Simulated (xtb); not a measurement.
The aim was a calculation of ammonia (H3N), singlet, at a GFN2-xTB geometry with GFN2-xTB with ALPB(water) (xtb 6.7.1).

xtb was given this input:
```
$ xtb mol.xyz --gfn 2 --chrg 0 --uhf 0 --alpb c2s --json

# file mol.xyz
4

N     -0.00088861     0.00220129     0.11002386
H      0.01587655     0.93846578    -0.27548989
H      0.81249024    -0.48875726    -0.24050098
H     -0.82214652    -0.46511757    -0.25417613
```

It wrote (shortened):

```
   ID    Z sym.   atoms
    1    7 N      1
    2    1 H      2-4

           -------------------------------------------------
          |                Calculation Setup                |
           -------------------------------------------------

########################################################################
[ERROR] Program stopped due to fatal error
-2- Could not setup defaults
-1- solv_model_loadInternalParam: solvent: 'c2s' is not parametrized
########################################################################
```

### Question
Diagnose this run.

### Answer
The solvent name is misspelt. The program stops before any SCF cycle: `-1- solv_model_loadInternalParam: solvent: 'c2s' is not parametrized`. Mend: a solvent from the ALPB list, here water as in the mended run.
```diff
-$ xtb mol.xyz --gfn 2 --chrg 0 --uhf 0 --alpb c2s --json
+$ xtb mol.xyz --gfn 2 --chrg 0 --uhf 0 --alpb water --json
```
The mended run converges to -4.43261 Eh.
